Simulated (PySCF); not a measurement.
**Dipole moment and polarisability of `CCCO[SiH2]Br`**

Compound: C3H9BrOSi.
SMILES with atom numbers: `[CH3:1][CH2:2][CH2:3][O:4][SiH2:5][Br:6]` (hydrogens: H7, H8, H9 on C1; H10, H11 on C2; H12, H13 on C3; H14, H15 on Si5)

Geometry (PBE0-D3(BJ)/def2-SVP, Å), atoms numbered from 1 in this order:
```xyz
15
C3H9BrOSi angstrom
C     -1.6379    0.3766    0.1808
C     -0.3495    0.2498   -0.6140
C      0.8805    0.4048    0.2531
O      2.0418    0.2786   -0.5412
Si     3.5759    0.6237   -0.0475
Br     3.6748    2.7250    0.6996
H     -2.5190    0.2535   -0.4655
H     -1.7008   -0.3857    0.9742
H     -1.7179    1.3636    0.6642
H     -0.3070    1.0138   -1.4078
H     -0.2976   -0.7277   -1.1213
H      0.8676    1.3922    0.7525
H      0.8839   -0.3624    1.0516
H      4.4555    0.4904   -1.2321
H      4.0081   -0.2450    1.0832
```

Level: wB97X-D/def2-SVPD (PySCF), static field, nuclei fixed, core orbitals frozen in the response. The polarisability tensor in these axes (au):

```
x   97.62  5.21  0.37
y    5.21 89.00  4.62
z    0.37  4.62 78.63
```

Task: What are the eigenvalues, a third of the trace, and Δα (Δα² = ½Σ(αi − αj)² over the three pairs)?

Result: Principal values 76.75, 88.17 and 100.33 au; mean 88.42 au = 13.10 Å³ = 14.58 × 10⁻⁴⁰ C²·m²/J; Δα = 20.43 au (23 % of the mean).

Task: What is the dipole moment, and where does it point?

Result: (-0.99, -1.18, 0.29) D, 1.57 D in size, pointing from the negative to the positive side. Measured along this direction, the outermost atoms are Br6 at the negative end and H8 at the positive end.

Task: Find the Langevin capture rate constant for NO+ (29.998 u) meeting this molecule (167.961 u), k = 2.342 × 10⁻⁹ cm³/s × √(α in Å³ / reduced mass in u).

Result: The reduced mass is 25.45 u, so k = 1.68 × 10⁻⁹ cm³/s. The formula leaves out the permanent dipole, which adds to the capture rate.

Task: Along which axes do the principal values lie, and how far do the nuclei extend along each?

Result: Largest value along (0.88, 0.45, 0.11), where the nuclei span 6.73 Å; middle along (-0.46, 0.81, 0.37), 4.24 Å; least along (0.08, -0.38, 0.92), 3.11 Å. The response follows the extents in order.

Task: Traceless (Buckingham) quadrupole moment about the centre of nuclear charge: eigenvalues?

Result: -4.15, -0.18, 4.33 D·Å. The values depend on the origin, since the dipole doesn't vanish. The electronic extent ⟨r²⟩ about the same centre is 1773 bohr², a root-mean-square distance of 2.43 Å for the 84 electrons.

Task: Refractivity n − 1 of an ideal gas of it at 350 K and 1 atm, from the electronic α?

Result: N = p/kT = 2.0968 × 10¹⁹ cm⁻³, so n − 1 = 2π × N × 13.10 × 10⁻²⁴ cm³ = 1726 × 10⁻⁶ at long wavelengths, for an ideal gas.

One conformer (not necessarily the lowest) at the PBE0-D3(BJ)/def2-SVP geometry, without solvent, vibrations or thermal averaging. The calculation is non-relativistic, for bromine too.

Time and hardware: the TDDFT wB97X-D/def2-SVPD run behind this (15 atoms in its input) took 3.8 min (wall time) on one thread (processor not recorded).
